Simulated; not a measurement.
`[NH2][SnH2][Cl]` + `C#C` → `C#[C][SnH2][Cl]` + NH₃  (formal exchange of groups at the Sn–N bond)

Isolated molecules relaxed with PBE0-D4/def2-TZVP; ΔE leaves out vibrations. CCSD(T)/CBS adds triple-zeta CCSD(T) − MP2 to the extrapolated MP2 energy (def2 sets, frozen cores). This one scheme is used for every species. DFT in def2-TZVPP. B3LYP here is the variant with VWN-RPA as its local correlation; programs differ in this. Elements past krypton have def2 core potentials. For Sn outer-core shells are correlated without core-valence functions, which leaves a few kJ/mol of doubt a bond. One conformer a species, not always the lowest.

| level | ΔE (kcal/mol) | difference from CCSD(T)/CBS |
| --- | --- | --- |
| PBE-D4 | -2.1 | 0.9 |
| r2SCAN-D4 | -2.2 | 0.8 |
| PBE0-D4 | -3.0 | 0.0 |
| B3LYP-D4 | -2.0 | 1.0 |
| ωB97X-V | -2.5 | 0.5 |
| ωB97M-V | -2.6 | 0.4 |
| B2PLYP | -2.6 | 0.4 |
| PBE | -2.0 | 1.0 |
| r2SCAN | -2.2 | 0.8 |
| PBE0 | -2.8 | 0.2 |
| B3LYP | -1.8 | 1.2 |
| HF/def2-TZVPP | -3.3 | -0.3 |
| MP2/def2-TZVPP | -4.3 | -1.3 |
| SCS-MP2/def2-TZVPP | -4.1 | -1.1 |
| CCSD/def2-TZVPP | -3.9 | -0.9 |
| CCSD(T)/def2-TZVPP | -4.0 | -1.0 |
| HF/def2-QZVPP | -3.2 | -0.2 |
| MP2/def2-QZVPP | -3.7 | -0.7 |
| SCS-MP2/def2-QZVPP | -3.5 | -0.5 |
| CCSD/def2-QZVPP | -3.1 | -0.1 |
| CCSD(T)/def2-QZVPP | -3.2 | -0.2 |
| HF/CBS(def2) | -3.2 | -0.2 |
| MP2/CBS(def2) | -3.3 | -0.3 |
| CCSD/CBS(def2) | -2.9 | 0.1 |
| CCSD(T)/CBS | -3.0 | 0 |

Largest T1 diagnostic among the species: 0.013.

In def2-TZVPP, CCSD(T) changes the Hartree–Fock value by −0.8 kcal/mol (the triples alone add −0.1 kcal/mol) and MP2 changes it by −1.1 kcal/mol. From PBE to PBE0 (25 % exact exchange), in def2-TZVPP and without D4, ΔE moves by −0.8 kcal/mol.

CCSD(T)/CBS has its own doubt, a few kJ/mol and more with outer-core shells, so smaller differences from it don't rank the levels.

Wall-clock times of runs on species here (4 to 7 atoms): B97M-V/def2-TZVPP single point (3 runs), 0.85 to 13 s each on 2 threads; CCSD(T)/def2-TZVPP single point (4 runs), 1.1 to 5.5 s each on 2 threads, plus one NVIDIA H100 GPU for 2 of the runs; wB97M-V/def2-TZVPP single point (4 runs), 1.1 to 19 s each on 2 threads; CCSD(T)/def2-QZVPP single point (4 runs), 6.5 to 13 s each on 2 threads, plus one NVIDIA H100 GPU for 2 of the runs. The processor was AMD EPYC 7R13 (where recorded). Some hosts and some GPUs were shared, and the program was a development build.
